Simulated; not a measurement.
Reactions of `[OH][AlH][CH2]N[SiH3]`.

Program: an electronic-structure code. Geometries: PBE0-D4/def2-TZVP. ΔE: electronic, gas phase. CCSD(T)/CBS adds triple-zeta CCSD(T) − MP2 to the extrapolated MP2 energy (def2 sets, frozen cores). This one scheme is used for every species. Elements past krypton have def2 core potentials. For I, Se outer-core shells are correlated without core-valence functions, which leaves a few kJ/mol of doubt a bond. Scalar relativity is left out up to krypton. Each species was taken in one conformer, which may not be the lowest. Close contacts that the SMILES don't draw, and that count in the energies: Se···Al 2.72 Å in `[OH][AlH][CH2][SeH]`.

| reaction | CCSD(T)/CBS(def2) (kJ/mol) |
| --- | --- |
| `[OH][AlH][CH2]N[SiH3]` + `CC` → `C[CH2][AlH][OH]` + `CN[SiH3]` | ? |
| `[OH][AlH][CH2]N[SiH3]` + H₂Se → `[OH][AlH][CH2][SeH]` + `N[SiH3]` | -61 |
| `[OH][AlH][CH2]N[SiH3]` + `C#COCC` → `C#CO[CH2][AlH][OH]` + `CCN[SiH3]` | -15 |
| `[OH][AlH][CH2]N[SiH3]` + CH₃NH₂ → `C[NH][AlH][OH]` + `CN[SiH3]` | -102 |
| `[OH][AlH][CH2]N[SiH3]` + `C=N` → `C=NCN[SiH3]` + `[OH][AlH2]` | ? |
| `[OH][AlH][CH2]N[SiH3]` + `COCS` → `CO[CH2][AlH][OH]` + `[SiH3]NCS` | 20 |
| `[OH][AlH][CH2]N[SiH3]` + `C#CO` → `C#CO[CH2][AlH][OH]` + `N[SiH3]` | -21 |
| `[OH][AlH][CH2]N[SiH3]` + H₂O → `[OH][AlH][OH]` + `CN[SiH3]` | ? |
| `[OH][AlH][CH2]N[SiH3]` + HI → `[OH][AlH][I]` + `CN[SiH3]` | -172 |
| `[OH][AlH][CH2]N[SiH3]` + `C=C` → `C=CCN[SiH3]` + `[OH][AlH2]` | 14 |

Task: Fill in the missing values. (Best estimate.)

Result: Computed: `[OH][AlH][CH2]N[SiH3]` + `CC` → `C[CH2][AlH][OH]` + `CN[SiH3]`: +4.0 kJ/mol; `[OH][AlH][CH2]N[SiH3]` + `C=N` → `C=NCN[SiH3]` + `[OH][AlH2]`: +25.3 kJ/mol; `[OH][AlH][CH2]N[SiH3]` + H₂O → `[OH][AlH][OH]` + `CN[SiH3]`: -148.7 kJ/mol.

Largest T1 diagnostic: 0.014, for `C#CO[CH2][AlH][OH]`.

Wall times of runs on species here (2 to 14 atoms): PBE0-D4/def2-TZVP relaxation (25 runs), 0.8 s to 1.7 min each; PBE0-D4/def2-TZVP vibrational analysis (20 runs), 0.8 s to 5 min each. They ran on 2 to 4 threads of various AMD EPYC, Arm Neoverse and Intel Xeon processors (where recorded). Some hosts were shared, and the program was a development build.
